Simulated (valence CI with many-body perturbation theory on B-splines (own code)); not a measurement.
## Questions on Mt XXXVIII

Computed by relativistic CI+MBPT: four valence electrons over a frozen Dirac-Fock core [Xe] 4f14, radial functions for each j: 7 s, 7 p, 8 d, 6 f, 4 g, 1 h, with the one-electron correlation potential Σ1, the two-electron term Σ2, the three-electron term Σ3, Breit, model QED; selected CI, second order for the rest, scaled by the run's own slope (own B-spline code, finite nucleus).

The last digits are not significant, and no measured levels were compared; by estimate large intervals hold to a few tenths of a per cent, small ones and those within an open d or f shell to about a per cent. Only levels of the ground parity were solved; by the run's estimate the other parity begins above the list, which can be wrong where configurations are misplaced.

Levels are named by their leading jj configuration (3d3/2^4 stands for four electrons in 3d with j = 3/2), which in mixed levels can hold well under half, so a name can repeat and another be missing.

Rates and lifetimes use the calculated energies. Strong lines usually hold to 10 to 20 %, long lifetimes can be off by a factor of two.

Problem. What is the ground level?

Solution. (5d3/2^4) J=0, composition 61 % 5d⁴ ³P + 24 % 5d⁴ ⁵D + 15 % 5d⁴ ¹S.

Problem. How well does LS coupling describe the low levels?

Solution. Among the lowest 20 levels the leading LS term, summed over configurations, holds 49 % on average. For single configurations the figures are 49 % in LS and 99 % in jj coupling. Terms mix most in the J = 2 level at 287750 cm⁻¹, where the leading one holds 26 %.

Problem. What is the ionisation energy?

Solution. 1312.6 eV; NIST lists 1311 ± 4 eV (theoretical).

Problem. Name the longest-lived excited levels whose lifetime is computed, and their main decay.

Solution. (5d3/2^3 5d5/2) J=3 at 295150 cm⁻¹ lives 42.7 ms, mostly by M1 to (5d3/2^3 5d5/2) J=4. The lifetime of (5d3/2^3 5d5/2) J=4 is too uncertain to give, and may be longer.

The calculation behind this took 64 s of wall time on one thread of Arm Neoverse V2. The host was shared with other jobs, which can slow a run.
